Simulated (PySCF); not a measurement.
Order these species by their calculated properties.

All species are isolated and taken at one optimised geometry (atoms past krypton carry core potentials, spin–orbit coupling is left out); the electronic structure was computed with PySCF and density fitting.

Dipoles, sizes and rotational constants follow the conformer. The torsions of the flexible species, by atom-mapped SMILES:
- `[F:1][C:2]([F:3])([F:4])[C:5]([F:6])([F:7])[Cl:8]`: F1–C2–C5–F6 58°
- `[OH:1][B:2]1[O:3][CH2:4][CH2:5][O:6]1`: H–O1–B2–O3 1°
- `[CH3:1][O:2][B:3]([CH2:4][NH2:5])[O:6][CH3:7]`: C1–O2–B3–C4 4°, O2–B3–C4–N5 52°, O2–B3–O6–C7 2°, H–N5–C4–B3 65°, H–N5–C4–B3 -178°
- `[BH2:1][SiH2:2][OH:3]`: H–O3–Si2–B1 47°

**Question.** Rank by lowest singlet excitation, lowest first (TDDFT CAM-B3LYP/def2-SVPD at PBE0-D3(BJ)/def2-SVP geometries).
A. `[Cl][In]([Cl])[Cl]`
B. `[H][Si]([H])(OCC)OCC`
C. `[OH][GaH2]`
D. `FC(Cl)(F)C(F)(F)F`
E. `OB1OCCO1`
F. `C[SiH](C)C`
G. `CC#C[SiH2]Br`

**Answer.** A (5.09 eV), G (5.61 eV), C (5.83 eV), E (7.12 eV), B (7.25 eV), D (7.90 eV), F (8.23 eV).

**Question.** Give the two extremes of that set as wavelengths.

**Answer.** `[Cl][In]([Cl])[Cl]`: 244 nm; `C[SiH](C)C`: 151 nm.

**Question.** Rank by electronic spatial extent ⟨r²⟩ about the centre of nuclear charge, highest first (CAM-B3LYP/def2-SVPD at PBE0-D3(BJ)/def2-SVP geometries).
A. `FC(F)(F)C(F)(F)Cl`
B. `CC#C[SiH2]Br`
C. `C[SiH](C)C`
D. `[H][Ga]([H])[OH]`

**Answer.** B (1362 bohr²), A (887 bohr²), C (496 bohr²), D (163 bohr²).

**Question.** Rank by static isotropic polarisability, highest first (CAM-B3LYP/def2-SVPD at PBE0-D3(BJ)/def2-SVP geometries).
A. `[H][Si]([H])(OCC)OCC`
B. `OB1OCCO1`
C. `[H][Ga]([H])[OH]`
D. `FC(F)(F)C(F)(F)Cl`
E. `C[SiH](C)C`
F. `[Cl][In]([Cl])[Cl]`

**Answer.** A (84.8 au), F (76.4 au), E (65.5 au), B (45.4 au), D (43.7 au), C (34.6 au).

**Question.** By how much do the two ends of that ranking differ?

**Answer.** By 50.2 au, between `[H][Si]([H])(OCC)OCC` and `[H][Ga]([H])[OH]`.

**Question.** Rank by smallest rotational constant, lowest first (PBE0-D3(BJ)/def2-SVP).
A. `COB(CN)OC`
B. `B[SiH2]O`
C. `FC(F)(F)C(F)(F)Cl`
D. `B1(OCCO1)O`
E. `CC#[N]->[Ga]([F])([F])[F]`
F. `[Cl][In]([Cl])[Cl]`

**Answer.** F (0.894 GHz), E (0.967 GHz), A (1.324 GHz), C (1.380 GHz), D (2.475 GHz), B (5.163 GHz).

**Question.** Rank by HOMO–LUMO gap, lowest first (CAM-B3LYP/def2-SVPD at PBE0-D3(BJ)/def2-SVP geometries).
A. `O([SiH2]OCC)CC`
B. `[Cl][In]([Cl])[Cl]`
C. `C[SiH](C)C`
D. `FC(F)(F)C(F)(F)Cl`
E. `OB1OCCO1`
F. `[H][Ga]([H])[OH]`

**Answer.** B (8.51 eV), F (9.63 eV), E (10.15 eV), A (10.61 eV), C (11.21 eV), D (12.29 eV).

**Question.** By how much do the two ends of that ranking differ?

**Answer.** By 3.78 eV, between `FC(F)(F)C(F)(F)Cl` and `[Cl][In]([Cl])[Cl]`.

**Question.** Rank by dipole moment, lowest first (CAM-B3LYP/def2-SVPD at PBE0-D3(BJ)/def2-SVP geometries).
A. `[H][Ga]([H])[OH]`
B. `C[SiH](C)C`
C. `O1CCOB1O`
D. `CC#C[SiH2]Br`
E. `[In]([Cl])([Cl])[Cl]`

**Answer.** E (0.07 D), B (0.54 D), A (1.59 D), C (2.54 D), D (2.85 D).

**Question.** Give the two extremes of that set in atomic units.

**Answer.** `[Cl][In]([Cl])[Cl]`: 0.03 au; `CC#C[SiH2]Br`: 1.12 au.

Wall times: PBE0-D3(BJ)/def2-SVP geometry optimisation (6 runs, 4 to 17 atoms), 3.8 s to 2 min each; TDDFT CAM-B3LYP/def2-SVPD (7 runs, 4 to 19 atoms), 4.2 s to 4 min each. They ran on one thread of various AMD EPYC, Arm Neoverse and Intel Xeon processors (where recorded). Each time covers all that its run computed. Some hosts were shared with other jobs, which can slow a run.
